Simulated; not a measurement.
The numbers below are computed, except where a source is named.
Species: Rg. Configuration: [Rn] 5f13 6d10 7s1 7p1 (a chosen configuration; the ground configuration is not known). Code: a radial shooting solver on a logarithmic mesh with Libxc functionals. Model: scalar-relativistic Kohn-Sham, LDA (Slater exchange, Perdew-Wang correlation), spin-unpolarised, spherical densities, finite nucleus; Fermi nuclear charge, rms radius 6.05 fm (estimated from 0.836 A^(1/3) + 0.57 fm).

Normalised radial functions P(r) = r R(r), r in bohr:

```
   r/bohr * 6s, o 6p, + 6d (the largest magnitude, 1.27, reaches the edge; | marks zero, & curves that meet)
 0.001688                             &   *
 0.002343                             &   *
 0.003253                             +o  *
 0.004516                             +o  *
 0.006268                             + o*
 0.008702                             +* o
  0.01208                            *+   o
   0.0169                         *   |+   o
  0.02347                       *     |+   o
  0.03257                        *    | + o
  0.04522                             &   +
  0.06277                        o    |    +*
  0.08714                      o      |   +   *
    0.121                           o*+
   0.1693                  *     +    |      o
    0.235                        &    |       o
   0.3262                        o    | +         *
   0.4528                o            |        + *
   0.6286                *            |o   +
   0.8727  *                  +       |                   o
    1.211          * +                |                      o
    1.695            +          *     |           o
    2.353                  +         *|   o
    3.267                        +    *o
    4.535                           + &
    6.295                             &
    8.739                             &
    12.13                             &
```

6s: eigenvalue -134.75 eV, 5 radial nodes at r = 0.0104, 0.0455, 0.119, 0.257, 0.535 bohr, <r> = 0.942 bohr, 90 % of the charge inside 1.32 bohr. 6p: eigenvalue -63.114 eV, 4 radial nodes at r = 0.0459, 0.130, 0.291, 0.623 bohr, <r> = 1.18 bohr, 90 % of the charge inside 1.68 bohr. 6d: eigenvalue -10.870 eV, 3 radial nodes at r = 0.120, 0.306, 0.718 bohr, <r> = 1.73 bohr, 90 % of the charge inside 2.63 bohr.

The run behind this took 0.27 s on one thread (processor not recorded).
